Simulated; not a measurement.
Excited configurations of Fm6+: one electron is placed in a higher orbital outside [Rn] 5f7. The ground configuration is [Rn] 5f8. Calculated with a radial shooting solver on a logarithmic mesh with Libxc functionals: scalar-relativistic Kohn-Sham, PBE, spin-unpolarised, spherical densities, finite nucleus; Fermi nuclear charge, rms radius 5.89 fm (estimated from 0.836 A^(1/3) + 0.57 fm). Excitation = E - E(ground); binding = E(ion) - E, where the ion is the core of charge +7; n* = 7/sqrt(2 binding) in atomic units. These energies are relativistic, and a one-electron ion of charge +7 with no core already has n* below n in this formula (scalar-relativistic equation, point nucleus: 6d 6.000, 6f 6.000, 7s 6.999, 7p 6.999, 7d 7.000, 7f 7.000). The quantum defect is therefore taken as that value minus n*, so that it holds no relativistic shift of the bare ion.

outer orbital,excitation (eV),binding (eV),n*,quantum defect,eigenvalue (eV)
6d,28.716,69.917,3.088,2.912,-63.799
6f,58.153,40.480,4.058,1.942,-36.475
7s,35.622,63.011,3.253,3.746,-58.415
7p,48.002,50.631,3.629,3.371,-46.858
7d,60.810,37.823,4.198,2.801,-35.080
7f,72.558,26.075,5.056,1.943,-24.129

The Delta-SCF ionisation energy is 98.633 eV (NIST Atomic Spectra Database: 93 eV, theoretical). Self-interaction in the functional shifts the binding energies and quantum defects, so they are the method's values and not measured ones. Spin polarisation and multiplet splitting are left out, so open shells lie too high by an amount that depends on their filling. Spin-orbit splitting is averaged out at the scalar-relativistic level.

Beside tabulated values, note that spin-unpolarised runs miss the spin-polarisation part of the exchange energy of open shells, and scalar-relativistic runs lack spin-orbit coupling.

Time and hardware: 8 timed runs behind this needed 0.13 to 0.15 s of wall time each (median 0.14 s), on one thread (processor not recorded).
